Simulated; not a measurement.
Harmonic frequencies (cm⁻¹) at PBE0-D4/def2-TZVP from the program: 50, 82, 95, 277, 364, 387, 472, 601, 709, 738, 754, 845, 860, 910, 911, 915, 950, 955, 2178, 2198, 2205, 2219, 2229, 2609.

Each molecule was computed in one conformer, which needn't be the lowest.

**Question.** Which molecule is it?
A. `FB[SiH2][SiH3]`
B. `C=C1CBN1`
C. `F[SiH2]B[SiH3]`
D. `O=CBO[SiH3]`

**Answer.** C.

Wall-clock times of runs on species here: PBE0-D4/def2-TZVP vibrational analysis (4 runs), 1.9 to 2.8 min each. They ran on 2 to 4 threads of various AMD EPYC and Arm Neoverse processors (where recorded). Some shared hosts; development build.
